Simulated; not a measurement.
Consider the ligand exchange at the Si–O bond: `O[SiH](F)O[SiH2]Cl` + `NC[SiH3]` → `[SiH3]CN[SiH2]Cl` + `O[SiH](O)F`.

Isolated molecules relaxed with PBE0-D4/def2-TZVP; ΔE leaves out vibrations. CBS: MP2 limit from def2 TZ/QZ plus the TZ coupled-cluster correction, frozen cores. This one scheme is used for every species. Each species was taken in one conformer, which may not be the lowest.

```tsv
species	HF/def2-TZVPP energy (Eh)
`O[SiH](F)O[SiH2]Cl`	-1289.31222
`NC[SiH3]`	-385.35952
`[SiH3]CN[SiH2]Cl`	-1134.48500
`O[SiH](O)F`	-540.16135
```

(1) Work out ΔE.

Largest T1 diagnostic among the species: 0.011.

Results:

(1) ΔE = (-1134.48500) + (-540.16135) − (-1289.31222) − (-385.35952) = 0.02539 Eh = +66.7 kJ/mol. CCSD(T)/CBS gives +54.1 kJ/mol.

From PBE to PBE0 (25 % exact exchange), in def2-TZVPP and without D4, ΔE moves by +4.0 kJ/mol. In def2-TZVPP, CCSD(T) changes the Hartree–Fock value by −12.9 kJ/mol (the triples alone add −2.0 kJ/mol) and MP2 changes it by −15.0 kJ/mol.

Wall-clock times of runs on species here: PBE0-D4/def2-TZVP vibrational analysis (3 runs), 54 to 81 s each. They ran on 2 to 4 threads of AMD EPYC 9R05 or Arm Neoverse V2 (where recorded). Some shared hosts; development build.
